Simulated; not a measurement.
Reactions of C2H9FSi2 (`CC[SiH](F)[SiH3]`).

Calculated with an electronic-structure code (gas phase, PBE0-D4/def2-TZVP geometries, no zero-point term in ΔE). CCSD(T)/CBS is the MP2 limit (def2-TZVPP, def2-QZVPP) plus CCSD(T) − MP2 in def2-TZVPP, frozen cores. This one scheme is used for every species. DFT in def2-TZVPP. Each species was taken in one conformer, which may not be the lowest.

```
                                                                            reaction  B2PLYP (kcal/mol)
                                     `CC[SiH](F)[SiH3]` + CH₄ → `CC[SiH](C)F` + SiH₄               -2.6
   `CC[SiH](F)[SiH3]` + `[AlH2][NH][SiH3]` → `[AlH2][N]([SiH3])[SiH3]` + `CC[SiH2]F`              -13.9
`CC[SiH](F)[SiH3]` + `[OH][Al]([OH])[OH]` → `C[O][Al]([OH])[OH]` + `C[SiH](F)[SiH3]`               10.9
                          `CC[SiH](F)[SiH3]` + `C#CCO` → `C#CCOCC` + `F[SiH2][SiH3]`               14.8
                                 `CC[SiH](F)[SiH3]` + H₂S → `F[SiH]([SiH3])S` + `CC`              -17.6
```

Problem. Give the CCSD(T)/CBS values in the same order. (Estimate.)

Solution. The calculation gave: -2.4, -14.5, 12.6, 15.9, -16.9 kcal/mol.

Largest T1 diagnostic: 0.013, for `F[SiH]([SiH3])S`.

Wall-clock times of runs on species here: PBE0-D4/def2-TZVP vibrational analysis (16 runs), 1.7 s to 4.4 min each. They ran on 2 to 4 threads of various AMD EPYC, Arm Neoverse and Intel Xeon processors (where recorded), plus one NVIDIA H100 GPU for one of the runs. Some shared hosts and GPUs; development build.
